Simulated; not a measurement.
Reactions of C$_{2}$H$_{8}$O$_{3}$Si$_{2}$, SMILES `C=C[SiH](O)O[SiH2]O`.

Computed with an electronic-structure code on PBE0-D4/def2-TZVP structures; ΔE is electronic, products minus reactants. CBS: MP2 limit from def2 TZ/QZ plus the TZ coupled-cluster correction, frozen cores. This one scheme is used for every species. DFT in def2-TZVPP. Elements past krypton have def2 core potentials. For Ge, I outer-core shells are correlated without core-valence functions, which leaves a few kJ/mol of doubt a bond. Scalar relativity is left out up to krypton. One conformer a species, not always the lowest.

```tsv
reaction	PBE0-D4 (kcal/mol)	ωB97X-V (kcal/mol)	CCSD(T)/CBS(def2) (kcal/mol)
`C=C[SiH](O)O[SiH2]O` + HCl → `C=C[SiH](O)Cl` + `O[SiH2]O`	3.3	4.6	5.0
`C=C[SiH](O)O[SiH2]O` + H₂O → `C=C[SiH](O)O` + `O[SiH2]O`	4.2	4.0	4.9
`C=C[SiH](O)O[SiH2]O` + H₂ → `C=C[SiH2]O` + `O[SiH2]O`	26.2	27.2	28.1
`C=C[SiH](O)O[SiH2]O` + `[OH][GeH2][SiH](O)Cl` → `C=C[Si@H](O)[Si@@H](O)Cl` + `O[SiH2][O][GeH2][OH]`	23.1	23.0	23.8
`C=C[SiH](O)O[SiH2]O` + H₂O → `O[SiH2]O[SiH](O)O` + `C=C`	-25.3	-26.9	-26.5
`C=C[SiH](O)O[SiH2]O` + HI → `O[SiH2]I` + `C=C[SiH](O)O`	6.6	9.2	8.5
`C=C[SiH](O)O[SiH2]O` + `OBF` → `C=C[SiH](O)O` + `O[SiH2]OBF`	5.8	5.5	5.5
`C=C[SiH](O)O[SiH2]O` + `C[SiH](O)O` → `C=C[Si@@H](O)O[Si@@H](C)O` + `O[SiH2]O`	-0.6	-0.5	-0.4
`C=C[SiH](O)O[SiH2]O` + `C[SiH](O)O` → `C[SiH](O)O[SiH2]O` + `C=C[SiH](O)O`	-0.3	-0.4	-0.3
`C=C[SiH](O)O[SiH2]O` + `[NH2][GeH2][OH]` → `O[SiH2][NH][GeH2][OH]` + `C=C[SiH](O)O`	9.3	10.0	9.9
```

Largest T1 diagnostic: 0.013, for `OBF`.

Wall times of runs on species here (2 to 18 atoms): PBE0-D4/def2-TZVPP single point (22 runs), 0.05 to 16 s each on 2 to 4 threads, plus one NVIDIA H100 GPU for 6 of the runs; PBE0-D4/def2-TZVP vibrational analysis (15 runs), 0.15 s to 4 min each on 2 to 4 threads. They ran on various AMD EPYC and Arm Neoverse processors (where recorded). Some hosts and some GPUs were shared, so the times are rough. The program was a development build.
